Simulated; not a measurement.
Input (PBE0/def2-TZVP):

Input:
```yaml
crystal:
  periodic: [false, false, false]
  atoms:
    - {symbol: K, position_ang: [-0.00000000, -0.00000000, -2.44005390]}
    - {symbol: I, position_ang: [0.00000000, 0.00000000, 0.87473631]}
basis:
  gaussian:
    orbitals: def2-TZVP
hamiltonian:
  xc: {name: PBE0}
total_charge: -1
magnetization: {spin_polarized: true, initial_magnetization: 1}
```

End of the output:

```
integrals: 0.03 GiB planned
804 factors; integrals over basis functions are off by at most 2.6e-4 eV
mean field: 0.44 GiB planned
mean field evaluation 1: about -24423.3043 eV, gradient 1.4e1 eV
mean field evaluation 2: about -24423.5810 eV, gradient 1.5e1 eV
mean field evaluation 4: about -24424.4741 eV, gradient 4.6e-1 eV
mean field evaluation 8: about -24424.4986 eV, gradient 6.2e-2 eV
mean field evaluation 16: about -24424.4987 eV, gradient 7.3e-5 eV
mean field -24424.49870107 eV, -897.5837717445 hartree, gradient 7.4e-5 eV, S^2 0.750093; 0 other end points of the search recorded, 0 dependent functions left out
reference -24424.49873408 eV, -897.5837729574 hartree; 23, 22 occupied and 60, 61 virtual orbitals, 804 factors
Total energy: -24424.49873408 eV, -897.5837729574 hartree
```
